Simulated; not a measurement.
Results of a calculation; reference values are marked as such.
Species: Ge5+. Configuration: [Ne] 3s2 3p(1/2: 2, 3/2: 3) 3d10 (not the ground configuration).

Code: a radial shooting solver on a logarithmic mesh with Libxc functionals. Model: Dirac Kohn-Sham, PBE, spin-unpolarised, spherical densities, finite nucleus; Fermi nuclear charge, rms radius 4.0742 fm.

Energy parts (hartree):
part                       energy
total                 -2088.59247
kinetic                2133.06106
electron-nucleus      -4963.83379
Hartree                 819.40935
exchange-correlation    -77.22908

Orbitals (lengths in bohr, moments of r in powers of bohr; r(90%) holds 90 % of the orbital's charge):
orbital  occ.  eigenvalue (hartree)  r(90%)  <1/r>
1s1/2       2             -405.8177  0.0840  32.39
2s1/2       2             -53.34122   0.325  7.153
2p1/2       2             -47.79248   0.296  7.116
2p3/2       4             -46.61851   0.301  6.922
3s1/2       2              -9.02427   0.922  2.313
3p1/2       2              -7.18025   0.964  2.194
3p3/2       3              -7.01860   0.979  2.148
3d3/2       4              -3.86788    1.13  1.873
3d5/2       6              -3.84427    1.13  1.862

The highest occupied level is 3d5/2 at -104.61 eV. The density falls to 0.001 e/bohr^3 at r = 2.21 bohr. Summed over all electrons, <r^2> = 9.390 bohr^2, which gives a Langevin (diamagnetic) susceptibility term of -7.44 x 10^-6 cm^3/mol.

The run behind this took 0.11 s of wall time on one thread (processor not recorded).
